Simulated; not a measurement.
Values are calculated unless marked as measured or tabulated.
All-electron atom: Fl I in [Rn] 5f14 6d9 7s2 7p3 (a chosen configuration; the ground configuration is not known).

Code: a radial shooting solver on a logarithmic mesh with Libxc functionals. Model: Dirac Kohn-Sham, SOGGA, spin-unpolarised, spherical densities, point nucleus; open shells fill j = l - 1/2 first.

Energy parts (hartree):
total: -49948.5601
kinetic: 75229.9187
electron-nucleus: -142078.4488
Hartree: 17621.0772
exchange-correlation: -721.1072

Orbitals (lengths in bohr, moments of r in powers of bohr; <r^-3> diverges for s and p1/2; r(max) is where P^2 peaks):
1s1/2: occ. 2; eigenvalue (hartree) -7456.922; r(max) 0.004912; <1/r> 203.4; <r^2> 0.0001294
2s1/2: occ. 2; eigenvalue (hartree) -1529.820; r(max) 0.03309; <1/r> 54.75; <r^2> 0.001836
2p1/2: occ. 2; eigenvalue (hartree) -1481.269; r(max) 0.02136; <1/r> 54.21; <r^2> 0.001182
2p3/2: occ. 4; eigenvalue (hartree) -1036.570; r(max) 0.03386; <r^-3> 79380; <1/r> 29.37; <r^2> 0.002336
3s1/2: occ. 2; eigenvalue (hartree) -411.2635; r(max) 0.09593; <1/r> 18.85; <r^2> 0.01226
3p1/2: occ. 2; eigenvalue (hartree) -390.0838; r(max) 0.08738; <1/r> 18.62; <r^2> 0.01074
3p3/2: occ. 4; eigenvalue (hartree) -282.1062; r(max) 0.1115; <r^-3> 21770; <1/r> 12.00; <r^2> 0.01676
3d3/2: occ. 4; eigenvalue (hartree) -253.2234; r(max) 0.08414; <r^-3> 3950; <1/r> 11.90; <r^2> 0.01223
3d5/2: occ. 6; eigenvalue (hartree) -235.3881; r(max) 0.08992; <r^-3> 2584; <1/r> 10.98; <r^2> 0.01373
4s1/2: occ. 2; eigenvalue (hartree) -118.5749; r(max) 0.2130; <1/r> 7.926; <r^2> 0.05524
4p1/2: occ. 2; eigenvalue (hartree) -108.6609; r(max) 0.2079; <1/r> 7.761; <r^2> 0.05377
4p3/2: occ. 4; eigenvalue (hartree) -77.71044; r(max) 0.2519; <r^-3> 6436; <1/r> 5.519; <r^2> 0.07788
4d3/2: occ. 4; eigenvalue (hartree) -63.61097; r(max) 0.2378; <r^-3> 1147; <1/r> 5.353; <r^2> 0.07365
4d5/2: occ. 6; eigenvalue (hartree) -58.76463; r(max) 0.2489; <r^-3> 721.7; <1/r> 5.024; <r^2> 0.08037
4f5/2: occ. 6; eigenvalue (hartree) -40.28099; r(max) 0.2028; <r^-3> 197.6; <1/r> 4.814; <r^2> 0.06837
4f7/2: occ. 8; eigenvalue (hartree) -38.84683; r(max) 0.2075; <r^-3> 178.2; <1/r> 4.692; <r^2> 0.07130
5s1/2: occ. 2; eigenvalue (hartree) -31.42611; r(max) 0.4236; <1/r> 3.642; <r^2> 0.2124
5p1/2: occ. 2; eigenvalue (hartree) -27.06120; r(max) 0.4281; <1/r> 3.508; <r^2> 0.2209
5p3/2: occ. 4; eigenvalue (hartree) -18.07661; r(max) 0.5102; <r^-3> 1861; <1/r> 2.642; <r^2> 0.3159
5d3/2: occ. 4; eigenvalue (hartree) -12.10574; r(max) 0.5257; <r^-3> 301.5; <1/r> 2.442; <r^2> 0.3535
5d5/2: occ. 6; eigenvalue (hartree) -10.86372; r(max) 0.5482; <r^-3> 185.6; <1/r> 2.305; <r^2> 0.3861
5f5/2: occ. 6; eigenvalue (hartree) -3.78148; r(max) 0.5843; <r^-3> 38.55; <1/r> 1.948; <r^2> 0.5153
5f7/2: occ. 8; eigenvalue (hartree) -3.51077; r(max) 0.5964; <r^-3> 34.17; <1/r> 1.897; <r^2> 0.5400
6s1/2: occ. 2; eigenvalue (hartree) -6.07202; r(max) 0.8331; <1/r> 1.627; <r^2> 0.8625
6p1/2: occ. 2; eigenvalue (hartree) -4.48430; r(max) 0.8741; <1/r> 1.505; <r^2> 0.9821
6p3/2: occ. 4; eigenvalue (hartree) -2.52199; r(max) 1.066; <r^-3> 380.6; <1/r> 1.136; <r^2> 1.514
6d3/2: occ. 4; eigenvalue (hartree) -0.76816; r(max) 1.251; <r^-3> 41.46; <1/r> 0.8865; <r^2> 2.472
6d5/2: occ. 5; eigenvalue (hartree) -0.60433; r(max) 1.325; <r^-3> 23.76; <1/r> 0.8211; <r^2> 2.861
7s1/2: occ. 2; eigenvalue (hartree) -0.59760; r(max) 1.862; <1/r> 0.6130; <r^2> 5.086
7p1/2: occ. 2; eigenvalue (hartree) -0.25837; r(max) 2.168; <1/r> 0.4921; <r^2> 7.882
7p3/2: occ. 1; eigenvalue (hartree) -0.09093; r(max) 3.002; <r^-3> 24.93; <1/r> 0.3279; <r^2> 17.51

The highest occupied level is 7p3/2 at -2.474 eV. Summed over all electrons, <r^2> = 93.20 bohr^2, which gives a Langevin (diamagnetic) susceptibility term of -73.8 x 10^-6 cm^3/mol.

Cost: the run behind this took 0.33 s on one thread (processor not recorded).
